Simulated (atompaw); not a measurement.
# Plane-wave convergence, PAW (atompaw) potential for platinum

atompaw 4.2.0.5 input, output lines left out:

```
Pt 78
GGA-PBE scalarrelativistic loggrid 2001 logderivrange -3 5 201
6 6 5 4 0 0
6 0 0
6 1 1
5 2 9
0 0 0
c
c
c
c
c
v
c
c
c
c
v
c
c
v
c
2
3.00 2.80 2.00 1.90
y
0.6
n
y
0.2
n
y
-0.15
n
custom polynom vanderbiltortho besselshape
bessel
2.55
2.55
3.00
3.00
1.30
1.30
```

The pseudo-atom Hamiltonian at the reference potential is diagonalised in spherical Bessel functions j_l(qr) that vanish at 20 bohr, with q² up to the cutoff. All-electron valence levels (Ry): 6s -0.5240, 6p -0.1349, 5d -0.5964.

Problem. How do the lowest levels (Ry) of each channel move with the cutoff, and are there ghosts?

Solution.

```json
{"cutoff (Ry)": "8", "s #1": "-0.5235", "p #1": "-0.1348", "d #1": "-0.0522", "f #1": "0.0859", "f #2": "0.2067", "Σ f·Δε (mRy)": "4898.4"}
{"cutoff (Ry)": "12", "s #1": "-0.5238", "p #1": "-0.1349", "d #1": "-0.2231", "f #1": "0.0859", "f #2": "0.2067", "Σ f·Δε (mRy)": "3359.5"}
{"cutoff (Ry)": "21", "s #1": "-0.5240", "p #1": "-0.1349", "d #1": "-0.5010", "f #1": "0.0859", "f #2": "0.2067", "Σ f·Δε (mRy)": "859.1"}
{"cutoff (Ry)": "30", "s #1": "-0.5240", "p #1": "-0.1349", "d #1": "-0.5788", "f #1": "0.0859", "f #2": "0.2067", "Σ f·Δε (mRy)": "158.7"}
{"cutoff (Ry)": "40", "s #1": "-0.5240", "p #1": "-0.1349", "d #1": "-0.5956", "f #1": "0.0859", "f #2": "0.2067", "Σ f·Δε (mRy)": "7.5"}
{"cutoff (Ry)": "50", "s #1": "-0.5240", "p #1": "-0.1349", "d #1": "-0.5960", "f #1": "0.0859", "f #2": "0.2067", "Σ f·Δε (mRy)": "3.8"}
{"cutoff (Ry)": "70", "s #1": "-0.5240", "p #1": "-0.1349", "d #1": "-0.5963", "f #1": "0.0859", "f #2": "0.2067", "Σ f·Δε (mRy)": "0.8"}
{"cutoff (Ry)": "90", "s #1": "-0.5240", "p #1": "-0.1349", "d #1": "-0.5964", "f #1": "0.0859", "f #2": "0.2067", "Σ f·Δε (mRy)": "0.1"}
{"cutoff (Ry)": "400", "s #1": "-0.5240", "p #1": "-0.1349", "d #1": "-0.5964", "f #1": "0.0859", "f #2": "0.2067", "Σ f·Δε (mRy)": "0.0"}
```

Result: no extra level below or beside the all-electron valence levels (s, p, d, f tested); 10 mRy is reached at 40 Ry and 1 mRy at 70 Ry.

The atompaw run behind this needed 16 s of wall time on one thread (processor not recorded).
